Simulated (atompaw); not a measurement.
Building the PAW (atompaw) potential for titanium (Ti) (PBE, scalar-relativistic).

* Element: Ti
* Generator: atompaw 4.2.0.5
* Type: PAW
* Functional: PBE
* Relativity: scalar-relativistic
* Frozen core: [Ne] 3s2
* Valence charge: 10
* Reference configuration: 3p6 3d2 4s0 4p0 (charge +2)
* Partial waves: 4s (bound, empty): rc 2.60 bohr; 4s channel at 3.45 Ry: rc 2.60 bohr; 3p (bound): rc 1.15 bohr; 4p (bound, empty): rc 2.00 bohr; 3d (bound): rc 2.60 bohr; 3d channel at -1.1 Ry: rc 2.60 bohr
* Local potential: bessel scheme, radius 1.95 bohr
* Core correction: smooth core density matched at 2.25 bohr
* Augmentation charge: sinc compensation charge, radius 1.94 bohr; PAW radius 2.60 bohr; waves and projectors: custom polynom2 7 10 vanderbiltortho

All-electron outer shells of the reference configuration (PBE, scalar-relativistic, ld1.x):

| shell | level (eV) | outermost node (bohr) | outermost maximum (bohr) |
| --- | --- | --- | --- |
| 3s | -78.55 | 0.40 | 0.87 |
| 3p | -54.77 | 0.37 | 0.90 |
| 3d | -19.68 | – | 0.97 |
| 4s | -16.90 | 1.23 | 2.61 |
| 4p | -12.41 | 1.35 | 3.03 |

(1) Estimate the cutoffs (Ry, on a coarse ladder) from which the occupation-weighted sum of valence levels, in a spherical-Bessel basis at the reference potential, stays within 10 and 1 mRy of its value at 400 Ry.

(2) What does a ghost test show?

(3) Is the overlap operator S = 1 + Σ q|β⟩⟨β| positive definite (Bessel basis up to 400 Ry)?

(4) Which valence shell sets the plane-wave cutoff?

## Answers

(1) 230 Ry and over 300 Ry.

(2) No extra level below or beside the all-electron valence levels (s, p, d, f tested).

(3) Yes: its lowest eigenvalue is 0.65 (p channel).

(4) 3p: its level needs 260 Ry to come within 1 mRy, against 40 Ry for 3d.

The atompaw run behind this took 2.2 s (wall time) on one thread (processor not recorded).
